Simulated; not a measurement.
Species: Pu. Configuration: [Rn] 5f6 7s1 6f1 (not the ground configuration).

Method: scalar-relativistic Kohn-Sham, PBE, spin-polarised, spherical densities, finite nucleus; open shells are filled with parallel spins first (spin-orbit coupling, left out, can overturn this in heavy ions); Fermi nuclear charge, rms radius 5.8948 fm; computed with a radial shooting solver on a logarithmic mesh with Libxc functionals.

Energy parts (eV):
part                       energy
total                  -804073.31
kinetic                 952875.83
electron-nucleus      -2041847.17
Hartree                 298250.76
exchange-correlation    -13352.72

Orbitals (lengths in bohr, moments of r in powers of bohr; r(max) is where P^2 peaks):
| orbital | occ. | eigenvalue (eV) | r(max) | <r> |
|---|---|---|---|---|
| 1s up | 1 | -122178.1 | 0.007817 | 0.01323 |
| 1s down | 1 | -122178.1 | 0.007817 | 0.01323 |
| 2s up | 1 | -23037.92 | 0.04673 | 0.05549 |
| 2s down | 1 | -23037.91 | 0.04673 | 0.05549 |
| 2p up | 3 | -19009.03 | 0.04016 | 0.05199 |
| 2p down | 3 | -19009.02 | 0.04016 | 0.05199 |
| 3s up | 1 | -5859.367 | 0.1324 | 0.1432 |
| 3s down | 1 | -5858.799 | 0.1324 | 0.1432 |
| 3p up | 3 | -4746.154 | 0.1357 | 0.1479 |
| 3p down | 3 | -4745.559 | 0.1357 | 0.1479 |
| 3d up | 5 | -3808.448 | 0.1110 | 0.1347 |
| 3d down | 5 | -3807.986 | 0.1110 | 0.1347 |
| 4s up | 1 | -1513.321 | 0.2945 | 0.3094 |
| 4s down | 1 | -1512.950 | 0.2945 | 0.3094 |
| 4p up | 3 | -1149.733 | 0.3157 | 0.3340 |
| 4p down | 3 | -1149.425 | 0.3157 | 0.3340 |
| 4d up | 5 | -793.6704 | 0.3185 | 0.3462 |
| 4d down | 5 | -793.3321 | 0.3186 | 0.3462 |
| 4f up | 7 | -420.3921 | 0.2755 | 0.3405 |
| 4f down | 7 | -419.8473 | 0.2756 | 0.3404 |
| 5s up | 1 | -341.1780 | 0.6090 | 0.6403 |
| 5s down | 1 | -339.3297 | 0.6082 | 0.6388 |
| 5p up | 3 | -227.8509 | 0.6778 | 0.7221 |
| 5p down | 3 | -225.3831 | 0.6764 | 0.7198 |
| 5d up | 5 | -111.1408 | 0.7639 | 0.8451 |
| 5d down | 5 | -108.0383 | 0.7612 | 0.8419 |
| 5f up | 6 | -7.3219 | 0.9937 | 1.392 |
| 5f down | 0 | -4.1076 | 0.9912 | 1.463 |
| 6s up | 1 | -54.3276 | 1.293 | 1.415 |
| 6s down | 1 | -51.0203 | 1.297 | 1.426 |
| 6p up | 3 | -27.6213 | 1.556 | 1.765 |
| 6p down | 3 | -24.9784 | 1.570 | 1.792 |
| 6f up | 1 | -0.4704 | 15.74 | 16.21 |
| 7s up | 1 | -7.5166 | 3.273 | 3.729 |

The highest occupied level is 6f up at -0.470 eV. The configuration is held as typed, so some empty levels lie below it. Spin moment in Bohr magnetons: 8.

The run behind this took 0.48 s (wall time) on one thread (processor not recorded).
